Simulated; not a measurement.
Species: Pa XIII. Configuration: [Xe] 4f14 5d10 6s1.

All-electron calculation, Dirac Kohn-Sham, LB94 model potential, spin-unpolarised, spherical densities, finite nucleus; Fermi nuclear charge, rms radius 5.6995 fm. Program: a radial shooting solver on a logarithmic mesh with Libxc functionals.

Energy parts (hartree):
part                   energy
kinetic            33226.5524
electron-nucleus  -69682.3567
Hartree             9668.2844
(The LB94 potential has no energy functional, so no total or exchange-correlation energy is given.)

Orbitals (lengths in bohr, moments of r in powers of bohr; r(max) is where P^2 peaks; r(90%) holds 90 % of the orbital's charge):
orbital,occ.,eigenvalue (hartree),<r^4>,r(90%),r(max),<r>,small-component weight
1s1/2,2,-4158.762,2.069e-07,0.0256,0.008284,0.01386,1.24e-01
2s1/2,2,-780.0235,0.00002818,0.0907,0.04933,0.05741,2.92e-02
2p1/2,2,-753.4536,0.00001610,0.0786,0.03524,0.04649,2.95e-02
2p3/2,4,-619.2607,0.00002994,0.0920,0.04408,0.05659,2.50e-02
3s1/2,2,-201.6856,0.001002,0.220,0.1392,0.1494,1.00e-02
3p1/2,2,-189.3060,0.0008489,0.212,0.1288,0.1403,1.00e-02
3p3/2,4,-158.5048,0.001332,0.237,0.1463,0.1585,8.69e-03
3d3/2,4,-138.3620,0.0008459,0.213,0.1126,0.1367,8.59e-03
3d5/2,6,-132.0670,0.0009632,0.219,0.1173,0.1421,8.26e-03
4s1/2,2,-56.21267,0.02060,0.467,0.3103,0.3258,3.60e-03
4p1/2,2,-50.61536,0.02097,0.470,0.3060,0.3240,3.51e-03
4p3/2,4,-42.67003,0.03158,0.520,0.3405,0.3602,3.00e-03
4d3/2,4,-33.58664,0.03330,0.529,0.3285,0.3573,2.81e-03
4d5/2,6,-32.11532,0.03730,0.544,0.3385,0.3681,2.68e-03
4f5/2,6,-20.20634,0.04010,0.555,0.2881,0.3576,2.36e-03
4f7/2,8,-19.82292,0.04238,0.562,0.2926,0.3630,2.31e-03
5s1/2,2,-17.67306,0.3665,0.956,0.6431,0.6764,1.18e-03
5p1/2,2,-15.49333,0.4372,1.00,0.6617,0.7028,1.09e-03
5p3/2,4,-13.56577,0.6557,1.11,0.7342,0.7798,9.11e-04
5d3/2,4,-10.31571,1.029,1.24,0.7936,0.8626,7.40e-04
5d5/2,6,-10.02036,1.143,1.28,0.8166,0.8868,7.04e-04
6s1/2,1,-7.83532,5.069,1.84,1.291,1.324,3.99e-04

The highest occupied level is 6s1/2 at -213.21 eV. For comparison, the ionisation energy in NIST's Atomic Spectra Database is 203 eV (theoretical). In exact Kohn-Sham theory the highest level is minus the ionisation energy, but local and semilocal functionals leave it too shallow, through self-interaction and a potential that decays too fast; potentials with the right tail come closer. The electron density at the nucleus is 5.728e+06 e/bohr^3. Summed over all electrons, <r^2> = 20.68 bohr^2, which gives a Langevin (diamagnetic) susceptibility term of -16.4 x 10^-6 cm^3/mol. The density falls to 0.001 e/bohr^3 at r = 2.33 bohr.

Beside tabulated values, note that spin-unpolarised runs miss the spin-polarisation part of the exchange energy of open shells.

Run time: the calculation behind this took 0.16 s of wall time on one thread (processor not recorded).
